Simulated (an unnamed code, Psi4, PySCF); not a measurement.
C₄H₁₀O, charge -1, doublet, at the geometry of the source list (a state made from the parent by changing its charge; the spin is typed, not shown lowest) (in this run its highest filled SCF level lies above zero, so its values depend strongly on the basis, on diffuse functions most of all). Base run: PySCF with REVPBE/STO-3G.

The PySCF input:
```python
from pyscf import gto, scf, dft

mol = gto.M(
    atom='''
C    -2.190600   -0.095300    0.218000
C    -0.858500   -0.043400   -0.519600
C     0.318500    0.018700    0.448800
C     1.656000    0.070900   -0.280600
O     2.690100    0.126600    0.681200
H    -2.236900   -0.973200    0.857800
H    -3.016900   -0.139200   -0.487100
H    -2.315300    0.787600    0.840100
H    -0.837200    0.833500   -1.170700
H    -0.758800   -0.927800   -1.153100
H     0.236900    0.903200    1.081900
H     0.315200   -0.856800    1.099500
H     1.690000    0.957400   -0.931500
H     1.769200   -0.821900   -0.913700
H     3.538400    0.159800    0.229000
''',
    basis='sto-3g',
    charge=-1,
    spin=1,
    verbose=3,
)

mf = dft.UKS(mol)
mf.xc = 'revpbe'
mf.kernel()
```

The same geometry, method and basis name were run in the unnamed code and Psi4 and PySCF, at each program's defaults and at the settings that a row names. The base is PySCF at its defaults. Differences at the defaults can come from grids, fitting, cores and function types together.

| code and settings | ΔE vs base (mEh) | basis functions | E (Eh) | SCF cycles |
|---|---|---|---|---|
| PySCF, defaults (exact integrals, its default grid, spherical functions) | 0.000 | 35 | -230.24797 | 13 |
| Psi4, defaults (density fitting with its default set, its default grid, spherical functions) | -1.784 | 35 | -230.24975 | 11 |
| unnamed code, defaults (factorised integrals, its default grid, spherical functions) | -0.008 | 35 | -230.24798 | - |
| PySCF, density fitting with def2-universal-jkfit | -1.763 | 35 | -230.24973 | 13 |
| PySCF, fine grid | -0.007 | 35 | -230.24798 | 13 |
| Psi4, exact integrals, spherical functions, fine grid | -0.007 | 35 | -230.24798 | 15 |
| unnamed code, high accuracy | -0.007 | 35 | -230.24798 | - |

Open shells are given as the SCF converged; they aren't shown to be the lowest states, and a large step between rows can be another state.
